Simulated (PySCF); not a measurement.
A geometry optimisation, step by step.

[OsCp(C5H4COOH)]+, C₁₁H₁₀O₂Os (charge +1 and doublet state).
Bonds: Os1–C2, Os1–C3, Os1–C4, Os1–C5, Os1–C6, Os1–C12, Os1–C16, Os1–C17, Os1–C18, Os1–C19, C2–C3, C2–C6, C3–C4, C4–C5, C5–C6, C12–C13, C12–C16, C12–C19, C13–O14, C13–O15, C16–C17, C17–C18, C18–C19. Hydrogens: H7 on C2; H8 on C3; H9 on C4; H10 on C5; H11 on C6; H20 on O15; H21 on C16; H22 on C17; H23 on C18; H24 on C19.

Computed by this run: PBE0-D3(BJ)/def2-SVP geometry optimisation, gas phase, def2 core potentials past Kr in PySCF 2.14.0; unrestricted, density fitting, grid level 1; the optimiser is geomeTRIC in internal coordinates, started from a GFN2-xTB structure. 7 of its 14 geometries are shown. The frame can shift and turn from step to step; on so coarse a grid that alone can change the energy by a few meV, and forces under 0.02 eV/Å are noise.

Step 0: E = -18097.4705 eV, largest atomic force 0.665 eV/Å
```
atom  x, y, z in Å  |  force x, y, z in eV/Å
Os1     0.100    0.466    0.273    0.137  -0.127   0.006
C2      0.336    1.676    2.159    0.014  -0.242  -0.184
C3      1.308    0.633    2.173   -0.272  -0.256   0.122
C4      0.618   -0.611    2.190   -0.252   0.359   0.461
C5     -0.781   -0.341    2.188    0.384   0.147   0.374
C6     -0.956    1.073    2.171    0.152  -0.320  -0.009
H7      0.540    2.731    2.272    0.081   0.356  -0.251
H8      2.373    0.766    2.290    0.390   0.018  -0.261
H9      1.073   -1.583    2.315    0.162  -0.380  -0.282
H10    -1.565   -1.071    2.319   -0.278  -0.292  -0.272
H11    -1.895    1.594    2.292   -0.348   0.160  -0.259
C12    -0.038   -0.773   -1.607   -0.202   0.146   0.259
C13    -0.166   -2.252   -1.752   -0.032  -0.482   0.210
O14     0.775   -2.997   -1.755    0.048   0.178  -0.018
O15    -1.435   -2.628   -1.888   -0.191   0.330   0.000
C16     1.209   -0.068   -1.613   -0.172   0.032   0.081
C17     0.924    1.322   -1.648   -0.469  -0.056  -0.285
C18    -0.494    1.486   -1.655    0.266  -0.329  -0.514
C19    -1.090    0.197   -1.627    0.290   0.216  -0.265
H20    -1.505   -3.587   -2.033    0.264   0.082   0.056
H21     2.176   -0.536   -1.724    0.346  -0.148   0.241
H22     1.649    2.111   -1.786    0.255   0.312   0.253
H23    -1.018    2.420   -1.800   -0.194   0.352   0.273
H24    -2.139   -0.029   -1.751   -0.381  -0.056   0.262
```

Step 2: E = -18097.7163 eV, largest atomic force 0.421 eV/Å
```
atom  x, y, z in Å  |  force x, y, z in eV/Å
Os1     0.100    0.459    0.239    0.009  -0.104   0.022
C2      0.340    1.625    2.070   -0.027   0.065   0.137
C3      1.310    0.567    2.098    0.070   0.051   0.063
C4      0.607   -0.672    2.129    0.057  -0.110   0.121
C5     -0.788   -0.397    2.121   -0.079   0.003   0.161
C6     -0.964    1.020    2.086   -0.043   0.050   0.148
H7      0.556    2.696    2.091   -0.028  -0.111  -0.013
H8      2.396    0.684    2.116   -0.117  -0.009  -0.040
H9      1.062   -1.667    2.141   -0.051   0.111  -0.061
H10    -1.585   -1.146    2.140    0.081   0.088  -0.058
H11    -1.922    1.546    2.107    0.106  -0.052  -0.034
C12    -0.041   -0.727   -1.578    0.275  -0.123  -0.232
C13    -0.161   -2.213   -1.610   -0.262  -0.169   0.081
O14     0.753   -2.988   -1.572    0.258   0.333   0.016
O15    -1.436   -2.574   -1.680   -0.259  -0.061  -0.006
C16     1.217   -0.027   -1.585    0.075   0.074  -0.099
C17     0.925    1.371   -1.640    0.116   0.025  -0.104
C18    -0.489    1.534   -1.673   -0.054   0.066  -0.168
C19    -1.095    0.249   -1.637   -0.074  -0.004  -0.100
H20    -1.464   -3.545   -1.716   -0.038   0.026  -0.011
H21     2.202   -0.499   -1.597   -0.102   0.042   0.022
H22     1.659    2.181   -1.666   -0.077  -0.093   0.048
H23    -1.018    2.491   -1.712    0.049  -0.110   0.054
H24    -2.165    0.032   -1.672    0.117   0.011   0.051
```

Step 4: E = -18097.7418 eV, largest atomic force 0.105 eV/Å
```
atom  x, y, z in Å  |  force x, y, z in eV/Å
Os1     0.099    0.457    0.235   -0.018  -0.058   0.009
C2      0.344    1.624    2.080   -0.021  -0.011   0.027
C3      1.310    0.564    2.102   -0.012   0.031  -0.022
C4      0.605   -0.673    2.137   -0.002  -0.003  -0.017
C5     -0.789   -0.393    2.135   -0.011   0.020   0.021
C6     -0.960    1.023    2.100    0.037   0.021   0.038
H7      0.562    2.691    2.094   -0.003   0.003   0.002
H8      2.394    0.679    2.105   -0.001   0.005  -0.004
H9      1.056   -1.666    2.132   -0.001   0.001  -0.017
H10    -1.587   -1.135    2.141   -0.002   0.003  -0.014
H11    -1.913    1.551    2.112    0.001   0.003  -0.005
C12    -0.048   -0.727   -1.594    0.018   0.030  -0.099
C13    -0.172   -2.211   -1.599    0.019   0.028   0.021
O14     0.777   -2.942   -1.550   -0.037  -0.017   0.013
O15    -1.443   -2.594   -1.660    0.034  -0.031   0.007
C16     1.212   -0.031   -1.602   -0.014   0.022   0.000
C17     0.926    1.366   -1.659    0.011  -0.018  -0.002
C18    -0.487    1.534   -1.694    0.003   0.001  -0.003
C19    -1.097    0.252   -1.653    0.017  -0.008   0.015
H20    -1.463   -3.565   -1.689   -0.017  -0.009   0.002
H21     2.192   -0.505   -1.606   -0.004  -0.008   0.001
H22     1.661    2.171   -1.673    0.003  -0.002   0.007
H23    -1.012    2.490   -1.719   -0.002  -0.002   0.011
H24    -2.165    0.039   -1.672    0.001  -0.003   0.008
```

Step 6: E = -18097.7437 eV, largest atomic force 0.031 eV/Å
```
atom  x, y, z in Å  |  force x, y, z in eV/Å
Os1     0.099    0.458    0.228   -0.028  -0.005   0.002
C2      0.345    1.630    2.074    0.004   0.009  -0.013
C3      1.311    0.571    2.089    0.010  -0.009  -0.021
C4      0.605   -0.667    2.126   -0.010   0.003  -0.021
C5     -0.789   -0.385    2.132    0.005   0.005   0.004
C6     -0.958    1.031    2.100   -0.007  -0.007   0.009
H7      0.563    2.697    2.087    0.001   0.004   0.001
H8      2.395    0.686    2.085    0.004   0.000   0.008
H9      1.055   -1.660    2.110    0.000  -0.005   0.005
H10    -1.588   -1.125    2.133   -0.003  -0.001   0.005
H11    -1.910    1.560    2.111   -0.004   0.002   0.002
C12    -0.049   -0.731   -1.602    0.014  -0.006  -0.013
C13    -0.171   -2.216   -1.576   -0.014  -0.020   0.004
O14     0.776   -2.947   -1.506    0.019   0.012   0.008
O15    -1.441   -2.603   -1.630   -0.019   0.012  -0.003
C16     1.210   -0.035   -1.612    0.016   0.001   0.011
C17     0.926    1.361   -1.670   -0.008   0.008  -0.009
C18    -0.488    1.530   -1.703    0.018  -0.005   0.013
C19    -1.098    0.248   -1.658   -0.004  -0.004   0.031
H20    -1.463   -3.574   -1.636    0.007   0.000   0.003
H21     2.190   -0.511   -1.612    0.004  -0.001  -0.003
H22     1.662    2.164   -1.681    0.000   0.004  -0.007
H23    -1.013    2.485   -1.722   -0.003   0.002  -0.007
H24    -2.166    0.033   -1.669   -0.004   0.001  -0.010
```

Step 9: E = -18097.7439 eV, largest atomic force 0.060 eV/Å
```
atom  x, y, z in Å  |  force x, y, z in eV/Å
Os1     0.093    0.462    0.212   -0.007   0.056  -0.003
C2      0.349    1.663    2.038   -0.001  -0.012   0.005
C3      1.316    0.603    2.052   -0.002  -0.004   0.004
C4      0.607   -0.634    2.113    0.011  -0.017   0.007
C5     -0.786   -0.349    2.140   -0.010  -0.005   0.000
C6     -0.952    1.065    2.093    0.009  -0.003   0.005
H7      0.566    2.731    2.036    0.001  -0.003  -0.005
H8      2.400    0.718    2.041   -0.004  -0.001  -0.005
H9      1.054   -1.629    2.104   -0.004   0.004   0.006
H10    -1.587   -1.088    2.160    0.001   0.006   0.003
H11    -1.905    1.594    2.107    0.005   0.002  -0.006
C12    -0.052   -0.757   -1.595   -0.007  -0.006   0.059
C13    -0.164   -2.240   -1.508    0.016   0.015  -0.019
O14     0.790   -2.955   -1.381   -0.012  -0.012  -0.002
O15    -1.429   -2.641   -1.570    0.015  -0.011  -0.002
C16     1.204   -0.055   -1.625   -0.008   0.001  -0.023
C17     0.913    1.337   -1.711    0.014  -0.009  -0.016
C18    -0.501    1.501   -1.731   -0.013   0.005  -0.015
C19    -1.107    0.216   -1.657    0.004  -0.004  -0.002
H20    -1.440   -3.612   -1.527   -0.004  -0.002   0.000
H21     2.185   -0.528   -1.621    0.000   0.008   0.008
H22     1.646    2.143   -1.743   -0.006   0.000   0.004
H23    -1.028    2.455   -1.766   -0.001  -0.006  -0.002
H24    -2.175   -0.001   -1.663    0.004  -0.004  -0.002
```

Step 11: E = -18097.7443 eV, largest atomic force 0.045 eV/Å
```
atom  x, y, z in Å  |  force x, y, z in eV/Å
Os1     0.091    0.465    0.210   -0.001   0.039  -0.004
C2      0.350    1.680    2.025    0.004  -0.006   0.013
C3      1.318    0.621    2.043   -0.002  -0.005   0.009
C4      0.610   -0.616    2.117    0.000  -0.002   0.001
C5     -0.783   -0.332    2.148    0.001  -0.005  -0.005
C6     -0.951    1.081    2.090    0.005   0.001   0.004
H7      0.565    2.748    2.013    0.002   0.001  -0.003
H8      2.401    0.737    2.029    0.000   0.001  -0.007
H9      1.058   -1.611    2.117   -0.001   0.001  -0.001
H10    -1.583   -1.071    2.179   -0.003   0.004  -0.002
H11    -1.904    1.609    2.102    0.002   0.005  -0.005
C12    -0.052   -0.770   -1.585    0.001  -0.005   0.045
C13    -0.157   -2.252   -1.489    0.003  -0.001  -0.021
O14     0.799   -2.963   -1.353   -0.002  -0.001   0.001
O15    -1.419   -2.660   -1.559    0.004  -0.003   0.002
C16     1.200   -0.063   -1.626   -0.004  -0.004  -0.018
C17     0.904    1.327   -1.726   -0.002  -0.006  -0.001
C18    -0.510    1.485   -1.742   -0.004  -0.010  -0.010
C19    -1.112    0.199   -1.653    0.002  -0.002  -0.018
H20    -1.427   -3.631   -1.511   -0.001  -0.001   0.001
H21     2.184   -0.532   -1.619    0.002   0.005   0.007
H22     1.635    2.134   -1.767   -0.003   0.002   0.005
H23    -1.040    2.437   -1.787   -0.004  -0.003   0.003
H24    -2.178   -0.022   -1.658    0.001  -0.006   0.004
```

Step 13: E = -18097.7447 eV, largest atomic force under 0.02 eV/Å
```
atom  x, y, z in Å  |  force x, y, z in eV/Å
Os1     0.088    0.469    0.207    0.001   0.011  -0.003
C2      0.348    1.702    2.011    0.006   0.003   0.003
C3      1.319    0.646    2.036    0.002  -0.004   0.003
C4      0.615   -0.593    2.124   -0.009   0.005  -0.008
C5     -0.779   -0.311    2.157    0.006   0.001  -0.006
C6     -0.950    1.101    2.085   -0.003  -0.001   0.001
H7      0.561    2.770    1.987    0.002   0.003   0.001
H8      2.402    0.764    2.016    0.003   0.001  -0.001
H9      1.065   -1.586    2.133    0.000  -0.003  -0.002
H10    -1.577   -1.052    2.197   -0.004   0.002  -0.002
H11    -1.905    1.627    2.092    0.000   0.005   0.001
C12    -0.051   -0.786   -1.573    0.007  -0.006   0.013
C13    -0.146   -2.269   -1.472   -0.003  -0.011  -0.002
O14     0.814   -2.974   -1.331    0.007   0.007   0.001
O15    -1.406   -2.686   -1.542   -0.009   0.004   0.001
C16     1.196   -0.073   -1.626    0.005  -0.005  -0.001
C17     0.893    1.314   -1.740   -0.012   0.004   0.009
C18    -0.523    1.464   -1.756    0.005  -0.013   0.001
C19    -1.116    0.176   -1.650   -0.001  -0.004  -0.017
H20    -1.409   -3.656   -1.491    0.004  -0.001   0.002
H21     2.183   -0.535   -1.613    0.003   0.002   0.000
H22     1.619    2.125   -1.790   -0.002   0.004  -0.001
H23    -1.059    2.412   -1.810   -0.005   0.000   0.001
H24    -2.181   -0.053   -1.652   -0.002  -0.004   0.005
```

Task: Summarise the path.

Result: The energy falls by 26.46 kJ/mol from step 0 to step 13; nine tenths of that is first reached at step 3. It never rises by more than 0.2 meV. The largest force goes from 0.665 to under 0.02 eV/Å. Among the bonds Os1–C12 changes most, from 2.256 to 2.183 Å; the atoms move by 0.169 Å rms after alignment.

Task: Follow the three bonds and two angles with the largest change from start to end.

Result: 
```tsv
step	E above end (kJ/mol)	largest force (eV/Å)	Os1–C12 (Å)	Os1–C2 (Å)	Os1–C3 (Å)	Os1–C12–C13 (°)	Os1–C4–H9 (°)
0	26.46	0.665	2.256	2.253	2.257	129.1	128.6
1	8.74	0.450	2.213	2.216	2.235	127.2	126.6
2	2.74	0.421	2.174	2.184	2.220	124.5	123.9
3	1.62	0.381	2.172	2.184	2.222	123.1	122.5
4	0.28	0.105	2.184	2.196	2.228	123.3	122.8
5	0.17	0.078	2.186	2.198	2.226	122.9	122.5
6	0.10	0.031	2.187	2.201	2.224	122.2	122.1
7	0.08	0.029	2.187	2.202	2.222	121.8	122.0
8	0.07	0.046	2.186	2.202	2.218	121.2	122.0
9	0.08	0.060	2.184	2.201	2.214	120.8	122.0
10	0.07	0.055	2.183	2.200	2.212	120.8	122.1
11	0.04	0.045	2.183	2.200	2.212	121.0	122.1
12	0.02	0.030	2.183	2.200	2.212	121.2	122.2
13	0.00	under 0.02	2.183	2.201	2.212	121.4	122.2
```

What follows is the cost of the whole optimisation. On one thread of an Arm Neoverse N1, shared host with 64 logical CPUs at a one-minute load of 53, this took 51 min wall and 1.7 GiB of memory at its peak.

Neither the SCF state along the optimisation nor the shape of the open-shell metal species was proved the lowest: other solutions of the same spin, or a structure of lower symmetry, can lie below.
